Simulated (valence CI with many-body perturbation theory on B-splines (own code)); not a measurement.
**Bh34+: calculated level list**

Level of theory: relativistic CI+MBPT: five valence electrons over a frozen Dirac-Fock core [Xe] 4f14, a basis of 7 s, 7 p, 8 d, 6 f, 4 g, 1 h functions for each j, with the one-electron correlation potential Σ1 (screened to all orders), the two-electron term Σ2, the three-electron term Σ3, Breit, model QED; selected single and double excitations, second order for the rest, scaled by the run's own slope (own B-spline code, finite nucleus).

The last digits are not significant, and no measured levels were compared; by estimate large intervals hold to a few tenths of a per cent, small ones and those within an open d or f shell to about a per cent. Among the levels kept, up to 270 cm⁻¹ of a level comes from second order outside the variational space, and about a tenth of that is noise between levels of different J, which matters for small intervals. Only levels of the ground parity were solved; by the run's estimate the other parity begins above the list, which can be wrong where configurations are misplaced.

Levels 1 to 33 of 33, with energies above the lowest level, (5d3/2^4 5d5/2) J=5/2. "Leading %" is the weight of the configuration and term that name the level; weights of strongly mixed levels are sums over their largest components and can fall short, so below about 35 % the name and the second component can differ from the true leading terms, or belong to a minority configuration. In the jj column 3d3/2^4 stands for four electrons in 3d with j = 3/2. Lifetimes count E1, E2, E3, M1 and M2 decay at the calculated energies, and are blank where another channel may lead or the interval is too uncertain; long ones can be off by a factor of two.

| No. | Configuration | Term | J | E (eV) | Leading % | g | Second component | Lifetime | Leading jj |
| --- | --- | --- | --- | --- | --- | --- | --- | --- | --- |
| 1 | 5d5 | 2D | 5/2 | 0.000 | 26 | 1.254 | 23 % 5d5 4P |  | 5d3/2^4 5d5/2 (98 %) |
| 2 | 5d5 | 6S | 5/2 | 25.265 | 32 | 1.335 | 22 % 5d5 2F | 3.82 μs | 5d3/2^3 5d5/2^2 (97 %) |
| 3 | 5d5 | 4G | 7/2 | 28.691 | 30 | 1.175 | 24 % 5d5 2F | 8.15 μs | 5d3/2^3 5d5/2^2 (99 %) |
| 4 | 5d5 | 4D | 3/2 | 29.146 | 38 | 1.136 | 26 % 5d5 4P | 3.91 μs | 5d3/2^3 5d5/2^2 (99 %) |
| 5 | 5d5 | 2H | 11/2 | 29.566 | 46 | 1.100 | 29 % 5d5 4G |  | 5d3/2^3 5d5/2^2 (99 %) |
| 6 | 5d5 | 2G | 9/2 | 30.853 | 35 | 1.136 | 23 % 5d5 4G | 2.63 ms | 5d3/2^3 5d5/2^2 (99 %) |
| 7 | 5d5 | 2D | 5/2 | 31.852 | 38 | 1.126 | 22 % 5d5 4D | 173 μs | 5d3/2^3 5d5/2^2 (98 %) |
| 8 | 5d5 | 4P | 1/2 | 32.962 | 35 | 1.736 | 35 % 5d5 2S | 685 μs | 5d3/2^3 5d5/2^2 (96 %) |
| 9 | 5d5 | 2F | 7/2 | 33.072 | 40 | 1.064 | 36 % 5d5 2G | 219 μs | 5d3/2^3 5d5/2^2 (99 %) |
| 10 | 5d5 | 2D | 3/2 | 38.269 | 65 | 0.806 | 18 % 5d5 4F | 47.2 μs | 5d3/2^3 5d5/2^2 (96 %) |
| 11 | 5d5 | 6S | 5/2 | 53.624 | 38 | 1.340 | 25 % 5d5 2D | 1.94 μs | 5d3/2^2 5d5/2^3 (96 %) |
| 12 | 5d5 | 4D | 7/2 | 56.311 | 52 | 1.215 | 42 % 5d5 4G | 3.37 μs | 5d3/2^2 5d5/2^3 (99 %) |
| 13 | 5d5 | 4G | 11/2 | 56.884 | 51 | 1.098 | 49 % 5d5 2I | 5.02 μs | 5d3/2^2 5d5/2^3 (99 %) |
| 14 | 5d5 | 4G | 9/2 | 57.246 | 64 | 1.148 | 34 % 5d5 2G | 5.03 μs | 5d3/2^2 5d5/2^3 (98 %) |
| 15 | 5d5 | 4D | 1/2 | 58.188 | 79 | 0.433 | 18 % 5d5 2S | 2.70 μs | 5d3/2^2 5d5/2^3 (99 %) |
| 16 | 5d5 | 2I | 13/2 | 58.750 | 100 | 1.074 |  | 24.9 μs | 5d3/2^2 5d5/2^3 (100 %) |
| 17 | 5d5 | 4P | 3/2 | 58.949 | 53 | 1.166 | 35 % 5d5 4F | 2.04 μs | 5d3/2^2 5d5/2^3 (99 %) |
| 18 | 5d5 | 2F | 5/2 | 59.154 | 42 | 1.020 | 33 % 5d5 4D | 3.60 μs | 5d3/2^2 5d5/2^3 (98 %) |
| 19 | 5d5 | 2H | 9/2 | 61.098 | 52 | 1.109 | 48 % 5d5 4F | 3.17 μs | 5d3/2^2 5d5/2^3 (100 %) |
| 20 | 5d5 | 2G | 7/2 | 61.600 | 61 | 0.989 | 36 % 5d5 2F | 10.1 μs | 5d3/2^2 5d5/2^3 (99 %) |
| 21 | 5d5 | 4F | 5/2 | 61.922 | 65 | 1.057 | 26 % 5d5 2D | 2.95 μs | 5d3/2^2 5d5/2^3 (99 %) |
| 22 | 5d5 | 2D | 3/2 | 61.992 | 82 | 0.870 | 17 % 5d5 4D | 7.50 μs | 5d3/2^2 5d5/2^3 (96 %) |
| 23 | 5d5 | 4P | 1/2 | 63.749 | 49 | 1.748 | 43 % 5d5 2P | 4.15 μs | 5d3/2^2 5d5/2^3 (94 %) |
| 24 | 5d5 | 2G | 7/2 | 64.142 | 48 | 1.034 | 31 % 5d5 2F | 5.93 μs | 5d3/2^2 5d5/2^3 (98 %) |
| 25 | 5d5 | 2G | 9/2 | 66.570 | 81 | 1.106 | 10 % 5d5 2H | 10.9 μs | 5d3/2^2 5d5/2^3 (99 %) |
| 26 | 5d5 | 2P | 3/2 | 70.341 | 74 | 1.185 | 23 % 5d5 2D | 10.1 μs | 5d3/2^2 5d5/2^3 (98 %) |
| 27 | 5d5 | 2D | 5/2 | 71.807 | 81 | 1.183 | 9 % 5d5 2F | 6.32 μs | 5d3/2^2 5d5/2^3 (97 %) |
| 28 | 5d5 | 4P | 5/2 | 85.395 | 33 | 1.260 | 26 % 5d5 2F | 1.31 μs | 5d3/2 5d5/2^4 (98 %) |
| 29 | 5d5 | 2F | 7/2 | 88.206 | 28 | 1.188 | 26 % 5d5 4F | 1.89 μs | 5d3/2 5d5/2^4 (99 %) |
| 30 | 5d5 | 4D | 3/2 | 88.834 | 32 | 1.024 | 28 % 5d5 2D | 1.53 μs | 5d3/2 5d5/2^4 (99 %) |
| 31 | 5d5 | 2H | 11/2 | 89.111 | 54 | 1.079 | 26 % 5d5 2I | 2.44 μs | 5d3/2 5d5/2^4 (99 %) |
| 32 | 5d5 | 2G | 9/2 | 90.696 | 49 | 1.121 | 20 % 5d5 4F | 2.65 μs | 5d3/2 5d5/2^4 (98 %) |
| 33 | 5d5 | 2D | 5/2 | 91.932 | 56 | 1.114 | 23 % 5d5 2F | 2.42 μs | 5d3/2 5d5/2^4 (97 %) |

The ionisation energy to 5d4 3P_0 of the next ion comes out as 1127.4 eV (NIST: 1126 ± 5 eV (theoretical)). All 33 levels together are meant to be complete up to 92.687 eV.

Cost: the calculation behind this needed 3.1 min of wall time on one thread of Arm Neoverse V1. The host was shared with other jobs.
